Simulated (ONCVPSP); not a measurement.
**caesium (Cs): ONCV pseudisation with revPBE, scalar-relativistic reference atom.**

ONCVPSP 4.0.1 input, shortened (lines: element, Z, core and valence counts, functional; n l f; lmax; l rc ep ncon nbas qcut; lloc lpopt rc5 dvloc0; l nproj debl; icmod fcfact rcfact), revPBE, scalar-relativistic:

```
  Cs 55.00   11    1  -102130      upf
    1    0    2.00
    2    0    2.00
    2    1    6.00
    3    0    2.00
    3    1    6.00
    3    2   10.00
    4    0    2.00
    4    1    6.00
    4    2   10.00
    5    0    2.00
    5    1    6.00
    6    1    1.00
    2
    0    3.05    0.03    4    8    2.40
    1    3.85    0.00    4    7    2.40
    2    3.75    0.40    3    7    2.90
    4    5    2.40    0.00
    0    1    3.40
    1    1    3.70
    2    2    0.80
    3    3.50    1.20
```

All-electron outer shells of the reference configuration (revPBE, scalar-relativistic, ld1.x):

| shell | level (eV) | outermost node (bohr) | outermost maximum (bohr) |
| --- | --- | --- | --- |
| 6p | -1.30 | 2.58 | 6.98 |

Task: Is a potential produced?

Result: No. ONCVPSP 4.0.1 stopped with "optimize: ERROR ps0norm > uunorm, code will stop": the continuity conditions at rc already need more norm inside rc than the all-electron wave has, so norm conservation cannot be met. It happened in the s channel.

Cost: the ONCVPSP run behind this lasted 0.44 s of wall time on one thread (processor not recorded).
